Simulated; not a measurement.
`C#C[SiH2]P` + H₂Se → `P[SiH2][SeH]` + `C#C` at 298.15 K and 1 bar (ligand exchange at the Si–C bond).

Calculated with an electronic-structure code (gas phase, PBE0-D4/def2-TZVP geometries, no zero-point term in ΔE). CCSD(T)/CBS is the MP2 limit (def2-TZVPP, def2-QZVPP) plus CCSD(T) − MP2 in def2-TZVPP, frozen cores. This one scheme is used for every species. For Se outer-core shells are correlated without core-valence functions, which leaves a few kJ/mol of doubt a bond. Scalar relativity is left out up to krypton. One conformer a species, not always the lowest.

| species | CCSD(T)/CBS energy (Eh) | H − E (kJ/mol) | S (J/(mol·K)) |
| --- | --- | --- | --- |
| `C#C[SiH2]P` | -709.06864 | 161.1 | 331.2 |
| H₂Se | -2401.89790 | 45.8 | 219.1 |
| `P[SiH2][SeH]` | -3033.74999 | 132.2 | 340.0 |
| `C#C` | -77.22717 | 80.8 | 200.2 |

H − E and S are ideal-gas, rigid-rotor, harmonic terms from PBE0-D4/def2-TZVP, for one conformer and one mirror image of each species. 1 Eh = 2625.50 kJ/mol, R = 8.31446 J/(mol·K).

Question: By hand: ΔE, ΔH, ΔS and ΔG.

Answer: ΔE = (-3033.74999) + (-77.22717) − (-709.06864) − (-2401.89790) = -0.01062 Eh = -27.9 kJ/mol. Δ(H − E) = 132.2 + 80.8 − 161.1 − 45.8 = 6.1, so ΔH = -21.8 kJ/mol. ΔS = 340.0 + 200.2 − 331.2 − 219.1 = -10.1 J/(mol·K). ΔG = -21.8 − 298.15 × (-10.1)/1000 = -18.8 kJ/mol.

Question: By hand: the equilibrium constant, and the temperature at which ΔG would vanish if ΔH and ΔS stayed fixed.

Answer: log₁₀ K = −ΔG/(RT ln 10) = 3.3. ΔG = 0 at ΔH/ΔS = 2158 K, though so small a ΔS makes that figure unsure.

The number of gas molecules stays the same, so ΔS is small and ΔH decides. A doubt of 5 kJ/mol in ΔE shifts log₁₀ K by 0.9 here. Other conformers and mirror images would add mixing entropy, several J/(mol·K) or more a flexible species. These are equilibria of isolated gas molecules and say nothing of rates. Largest T1 diagnostic: 0.014 (customary marks: 0.02 for closed shells, 0.045 for open ones).

Wall times of runs on species here (3 to 9 atoms): PBE0-D4/def2-TZVPP single point (4 runs), 0.4 to 4.5 s each; CCSD(T)/def2-QZVPP single point (2 runs), 7.5 to 10 s each; PBE0-D4/def2-TZVP relaxation (4 runs), 2.4 to 33 s each; MP2/def2-QZVPP single point (2 runs), 23 to 26 s each; CCSD(T)/def2-TZVPP single point (4 runs), 1.1 to 90 s each; PBE0-D4/def2-TZVP vibrational analysis (4 runs), 4.5 s to 2.7 min each. They ran on 2 threads of AMD EPYC 7R13 or Arm Neoverse V1 (where recorded). Some hosts were shared, and the program was a development build.
